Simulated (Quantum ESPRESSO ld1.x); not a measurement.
Species: No LIII. Configuration: [Kr] 4d10 4f3 6s1 (not the ground configuration).

All-electron calculation, scalar-relativistic Kohn-Sham, LDA (Slater exchange, Perdew-Zunger correlation), spin-unpolarised, spherical densities, point nucleus. Program: ld1.x of Quantum ESPRESSO 7.5.

Energy parts (eV):
total: -943450.4
kinetic: 1185948.4
electron-nucleus: -2320273.9
Hartree: 202970.3
exchange-correlation: -12095.2

Orbitals (lengths in bohr, moments of r in powers of bohr; <r^-3> diverges for s and p1/2; r(max) is where P^2 peaks):
| orbital | occ. | eigenvalue (eV) | r(max) | <r^-3> | <r> | <r^4> |
|---|---|---|---|---|---|---|
| 1s | 2 | -152942.208 | 0.0066 | - | 0.01158 | 1.095e-07 |
| 2s | 2 | -31866.646 | 0.041 | - | 0.04859 | 0.00001419 |
| 2p | 6 | -25820.603 | 0.036 | 74810 | 0.04692 | 0.00001473 |
| 3s | 2 | -10161.180 | 0.116 | - | 0.1253 | 0.0004881 |
| 3p | 6 | -8515.256 | 0.122 | 19210 | 0.1319 | 0.0006337 |
| 3d | 10 | -7343.825 | 0.100 | 1915 | 0.1205 | 0.0004903 |
| 4s | 2 | -4365.798 | 0.250 | - | 0.2579 | 0.007871 |
| 4p | 6 | -3791.080 | 0.271 | 6153 | 0.2776 | 0.01080 |
| 4d | 10 | -3331.272 | 0.269 | 599.2 | 0.2790 | 0.01165 |
| 4f | 3 | -2923.512 | 0.220 | 148.7 | 0.2571 | 0.008805 |
| 6s | 1 | -1511.583 | 0.755 | - | 0.7138 | 0.4227 |

The highest occupied level is 6s at -1511.6 eV. The density falls to 0.001 e/bohr^3 at r = 1.34 bohr.

Cost: the calculation behind this took 1.5 s (wall time) on one thread (processor not recorded).
